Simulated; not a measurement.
`C[O][Al]([OH])[O]C` and `C[CH2][Al]([OH])[O]C` differ in one atom or group.

PBE0-D4/def2-TZVP geometries, multiplicity 1. Each molecule was computed in one conformer, which needn't be the lowest.

| property | `C[O][Al]([OH])[O]C` |
| --- | --- |
| LUMO energy (ωB97M-V/def2-TZVPP) / eV | 1.32 |
| LUMO energy (B3LYP/def2-TZVPP) / eV | -0.56 |
| size of the dipole moment (ωB97M-V/def2-TZVPP) / D | 2.16 |
| HOMO–LUMO gap (PBE/def2-TZVPP) / eV | 5.25 |
| HOMO–LUMO gap (PBE0/def2-TZVPP) / eV | 7.72 |
| size of the dipole moment (B3LYP/def2-TZVPP) / D | 2.15 |

Question: What does the change do to each property? (Best estimate.)

Answer: The calculation gave: 
```json
{"property": "LUMO energy (ωB97M-V/def2-TZVPP) / eV", "`C[CH2][Al]([OH])[O]C`": "1.51", "shift": "0.19"}
{"property": "LUMO energy (B3LYP/def2-TZVPP) / eV", "`C[CH2][Al]([OH])[O]C`": "-0.26", "shift": "0.30"}
{"property": "size of the dipole moment (ωB97M-V/def2-TZVPP) / D", "`C[CH2][Al]([OH])[O]C`": "1.25", "shift": "-0.91"}
{"property": "HOMO–LUMO gap (PBE/def2-TZVPP) / eV", "`C[CH2][Al]([OH])[O]C`": "5.38", "shift": "0.13"}
{"property": "HOMO–LUMO gap (PBE0/def2-TZVPP) / eV", "`C[CH2][Al]([OH])[O]C`": "7.60", "shift": "-0.12"}
{"property": "size of the dipole moment (B3LYP/def2-TZVPP) / D", "`C[CH2][Al]([OH])[O]C`": "1.25", "shift": "-0.90"}
```

With PBE0 the HOMO rises by 0.41 eV and the LUMO rises by 0.30 eV, so the gap narrows by about 0.11 eV. PBE moves the HOMO by 0.22 eV and ωB97M-V by 0.54 eV. Dipoles are sizes alone; their direction can turn.

Positive LUMOs are unbound, so they and the gaps depend on the basis.

B3LYP here is the variant with VWN-RPA as its local correlation; programs differ in this.

Wall-clock times of runs on species here (13 to 15 atoms): PBE0-D4/def2-TZVPP single point (2 runs), 3.7 to 4.1 s each on 2 to 4 threads, plus one NVIDIA H100 GPU for one of the runs; PBE0-D4/def2-TZVP vibrational analysis (2 runs), 2.3 to 3.8 min each on 2 to 4 threads, plus one NVIDIA H100 GPU for one of the runs. They ran on AMD EPYC 7R13 or Arm Neoverse V2. The hosts and some GPUs were shared with other jobs. The program was a development build.
